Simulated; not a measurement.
Program: an electronic-structure code.

Input:

```yaml
crystal:
  lattice:
    - [5.048742, 0.0, 0.0]
    - [0.0, 10.097485, 0.0]
    - [0.0, 0.0, 18.379219]
  atoms:
    - { symbol: H, position: [0.4277868, 0.0, 0.0544093] }
    - { symbol: H, position: [0.0722132, 0.0, 0.0544093] }
    - { symbol: H, position: [0.9277868, 0.0, 0.0544093] }
    - { symbol: H, position: [0.5722132, 0.0, 0.0544093] }
    - { symbol: H, position: [0.4277868, 0.25, 0.0544093] }
    - { symbol: H, position: [0.0722132, 0.25, 0.0544093] }
    - { symbol: H, position: [0.9277868, 0.25, 0.0544093] }
    - { symbol: H, position: [0.5722132, 0.25, 0.0544093] }
    - { symbol: H, position: [0.4277868, 0.5, 0.0544093] }
    - { symbol: H, position: [0.0722132, 0.5, 0.0544093] }
    - { symbol: H, position: [0.9277868, 0.5, 0.0544093] }
    - { symbol: H, position: [0.5722132, 0.5, 0.0544093] }
    - { symbol: H, position: [0.4277868, 0.75, 0.0544093] }
    - { symbol: H, position: [0.0722132, 0.75, 0.0544093] }
    - { symbol: H, position: [0.9277868, 0.75, 0.0544093] }
    - { symbol: H, position: [0.5722132, 0.75, 0.0544093] }
    - { symbol: C, position: [0.25, 0.0, 0.0889428] }
    - { symbol: C, position: [0.75, 0.0, 0.0889428] }
    - { symbol: C, position: [0.25, 0.25, 0.0889428] }
    - { symbol: C, position: [0.75, 0.25, 0.0889428] }
    - { symbol: C, position: [0.25, 0.5, 0.0889428] }
    - { symbol: C, position: [0.75, 0.5, 0.0889428] }
    - { symbol: C, position: [0.25, 0.75, 0.0889428] }
    - { symbol: C, position: [0.75, 0.75, 0.0889428] }
    - { symbol: C, position: [0.25, 0.125, 0.1375031] }
    - { symbol: C, position: [0.75, 0.125, 0.1375031] }
    - { symbol: C, position: [0.25, 0.375, 0.1375031] }
    - { symbol: C, position: [0.75, 0.375, 0.1375031] }
    - { symbol: C, position: [0.25, 0.625, 0.1375031] }
    - { symbol: C, position: [0.75, 0.625, 0.1375031] }
    - { symbol: C, position: [0.25, 0.875, 0.1375031] }
    - { symbol: C, position: [0.75, 0.875, 0.1375031] }
    - { symbol: C, position: [3.12e-06, 0.12501187, 0.18281139] }
    - { symbol: C, position: [0.50000051, 0.1250123, 0.18281018] }
    - { symbol: C, position: [-5.12e-06, 0.37501631, 0.18964223] }
    - { symbol: C, position: [0.50000562, 0.37501653, 0.18964253] }
    - { symbol: C, position: [1.43e-06, 0.62500967, 0.18281008] }
    - { symbol: C, position: [0.49999968, 0.62500936, 0.18281011] }
    - { symbol: C, position: [-2.3e-07, 0.87501578, 0.1896447] }
    - { symbol: C, position: [0.50000176, 0.8750153, 0.18964413] }
    - { symbol: C, position: [3.93e-06, 0.00701886, 0.23544933] }
    - { symbol: C, position: [0.49998542, 0.00702009, 0.23544868] }
    - { symbol: C, position: [-1.384e-05, 0.24303436, 0.23542335] }
    - { symbol: C, position: [0.50000924, 0.24303524, 0.23542236] }
    - { symbol: C, position: [8.26e-06, 0.50701713, 0.23544429] }
    - { symbol: C, position: [0.49999296, 0.50701722, 0.23544443] }
    - { symbol: C, position: [-4.92e-06, 0.7430296, 0.23542636] }
    - { symbol: C, position: [0.50000712, 0.7430297, 0.23542608] }
    - { symbol: C, position: [0.24999087, 0.0439467, 0.27940567] }
    - { symbol: C, position: [0.74998954, 0.04385793, 0.27938139] }
    - { symbol: C, position: [0.25000111, 0.20625006, 0.27935306] }
    - { symbol: C, position: [0.74999836, 0.20616587, 0.27938302] }
    - { symbol: C, position: [0.25000101, 0.54391444, 0.27940038] }
    - { symbol: C, position: [0.74999839, 0.54385834, 0.27937999] }
    - { symbol: C, position: [0.25000363, 0.70622632, 0.27936084] }
    - { symbol: C, position: [0.7500018, 0.70616227, 0.27938178] }
    - { symbol: F, position: [0.75000283, -0.00044006, 0.34922807] }
    - { symbol: F, position: [0.25001565, 0.25066708, 0.34917525] }
    - { symbol: F, position: [0.75000999, 0.25038783, 0.34924207] }
    - { symbol: F, position: [0.25000001, 0.49978494, 0.34927603] }
    - { symbol: F, position: [0.74999549, 0.49958139, 0.34923114] }
    - { symbol: F, position: [0.25001077, 0.75063519, 0.34918713] }
    - { symbol: F, position: [0.75000149, 0.75037973, 0.34924189] }
    - { symbol: F, position: [0.25000618, -8.849e-05, 0.34930029] }
basis:
  ecutwfc: 420.0
kpoints:
  mp_grid: { grid: [2, 1, 1] }
hamiltonian:
  xc: pbe
  pseudopotentials: { kind: paw, paw: { folder: soft_1 } }
scf:
  occupations: { method: gaussian, width: 0.02 }
  lower_state_search: "off"
  max_iter: 2
neb:
  images: 2
  f_tol: 0.05
  max_iterations: 8
  order_check: false
  constraints:
    - { sites: [0, 1, 2, 3, 4, 5, 6, 7, 8, 9, 10, 11, 12, 13, 14, 15, 16, 17, 18, 19, 20, 21, 22, 23, 24, 25, 26, 27, 28, 29, 30, 31] }
  final_atoms:
    - { symbol: H, position: [0.42778688, 0.0, 0.05440928] }
    - { symbol: H, position: [0.07221316, 0.0, 0.05440928] }
    - { symbol: H, position: [0.92778692, 0.0, 0.05440928] }
    - { symbol: H, position: [0.5722132, 0.0, 0.05440928] }
    - { symbol: H, position: [0.42778688, 0.25, 0.05440928] }
    - { symbol: H, position: [0.07221316, 0.25, 0.05440928] }
    - { symbol: H, position: [0.92778692, 0.25, 0.05440928] }
    - { symbol: H, position: [0.5722132, 0.25, 0.05440928] }
    - { symbol: H, position: [0.42778688, 0.49999999, 0.05440928] }
    - { symbol: H, position: [0.07221316, 0.49999999, 0.05440928] }
    - { symbol: H, position: [0.92778692, 0.49999999, 0.05440928] }
    - { symbol: H, position: [0.5722132, 0.49999999, 0.05440928] }
    - { symbol: H, position: [0.42778688, 0.74999999, 0.05440928] }
    - { symbol: H, position: [0.07221316, 0.74999999, 0.05440928] }
    - { symbol: H, position: [0.92778692, 0.74999999, 0.05440928] }
    - { symbol: H, position: [0.5722132, 0.74999999, 0.05440928] }
    - { symbol: C, position: [0.25000002, 0.0, 0.08894284] }
    - { symbol: C, position: [0.75000006, 0.0, 0.08894284] }
    - { symbol: C, position: [0.25000002, 0.25, 0.08894284] }
    - { symbol: C, position: [0.75000006, 0.25, 0.08894284] }
    - { symbol: C, position: [0.25000002, 0.49999999, 0.08894284] }
    - { symbol: C, position: [0.75000006, 0.49999999, 0.08894284] }
    - { symbol: C, position: [0.25000002, 0.74999999, 0.08894284] }
    - { symbol: C, position: [0.75000006, 0.74999999, 0.08894284] }
    - { symbol: C, position: [0.25000002, 0.125, 0.13750312] }
    - { symbol: C, position: [0.75000006, 0.125, 0.13750312] }
    - { symbol: C, position: [0.25000002, 0.37499999, 0.13750312] }
    - { symbol: C, position: [0.75000006, 0.37499999, 0.13750312] }
    - { symbol: C, position: [0.25000002, 0.62499999, 0.13750312] }
    - { symbol: C, position: [0.75000006, 0.62499999, 0.13750312] }
    - { symbol: C, position: [0.25000002, 0.87499999, 0.13750312] }
    - { symbol: C, position: [0.75000006, 0.87499999, 0.13750312] }
    - { symbol: C, position: [-4.684e-05, 0.1249868, 0.18281478] }
    - { symbol: C, position: [0.49998443, 0.12500415, 0.18281867] }
    - { symbol: C, position: [9.92e-06, 0.37499613, 0.18963643] }
    - { symbol: C, position: [0.50004132, 0.37499194, 0.18963755] }
    - { symbol: C, position: [-2.668e-05, 0.62500437, 0.1828153] }
    - { symbol: C, position: [0.49995063, 0.62500146, 0.18281087] }
    - { symbol: C, position: [-6.79e-06, 0.87501849, 0.18964323] }
    - { symbol: C, position: [0.49996261, 0.87501835, 0.18965164] }
    - { symbol: C, position: [7.059e-05, 0.00702186, 0.23542947] }
    - { symbol: C, position: [0.50005524, 0.00700632, 0.23545825] }
    - { symbol: C, position: [4.174e-05, 0.24300079, 0.2354459] }
    - { symbol: C, position: [0.50002011, 0.24298287, 0.23543875] }
    - { symbol: C, position: [3.88e-06, 0.50701463, 0.23542282] }
    - { symbol: C, position: [0.50000307, 0.50701305, 0.23541792] }
    - { symbol: C, position: [-6.48e-06, 0.74303288, 0.23545367] }
    - { symbol: C, position: [0.4999751, 0.74303629, 0.23545315] }
    - { symbol: C, position: [0.2500724, 0.04385066, 0.27940792] }
    - { symbol: C, position: [0.75009168, 0.04383518, 0.27938596] }
    - { symbol: C, position: [0.25003103, 0.20616406, 0.27939588] }
    - { symbol: C, position: [0.75004617, 0.20613137, 0.27939291] }
    - { symbol: C, position: [0.2500323, 0.54386326, 0.2793622] }
    - { symbol: C, position: [0.75001905, 0.54387432, 0.27936995] }
    - { symbol: C, position: [0.25002819, 0.70616376, 0.27938194] }
    - { symbol: C, position: [0.75002146, 0.70617022, 0.27938571] }
    - { symbol: F, position: [0.74995804, -0.00040679, 0.34924375] }
    - { symbol: F, position: [0.24996511, 0.25041117, 0.34925307] }
    - { symbol: F, position: [0.75000648, 0.25035701, 0.34925213] }
    - { symbol: F, position: [0.25002822, 0.49956407, 0.34920378] }
    - { symbol: F, position: [0.75002001, 0.49960051, 0.34922237] }
    - { symbol: F, position: [0.25005809, 0.75037938, 0.34924327] }
    - { symbol: F, position: [0.75006387, 0.75043181, 0.34924234] }
    - { symbol: F, position: [1.24986308, -0.00042844, 0.34926583] }
```

Run as:

```bash
$ dft run input.yaml --threads 2 --pin off --max-ram 5120MiB --backend cpu --events-out ev --progress --plain --runs-dir out
```

What does the program answer?

The run did not converge.

```
[...]
Error: did not converge after 2 iterations: dr2 = 1.21e1 (threshold 1.00e-7), under the density mixer `msr1`, which `scf.mixing.algorithm: auto` chose by the deck's other keys (type `scf.mixing.algorithm: msr1` to keep it); raise `scf.max_iter`, which need not help a stalled SCF, or adjust the mixing (`scf.mixing`) or, under a smearing, its width (`scf.occupations.width`, in either direction: another width is another result); this run sums exchange and correlation on more points than the dense …
```

The run behind this (64 atoms in its input, 2 SCF iterations) lasted 4.2 s of wall time on 2 threads of Intel Xeon 6975P-C (Granite Rapids), with a peak memory of 1.8 GiB. The host was shared with other jobs. The program was a development build.
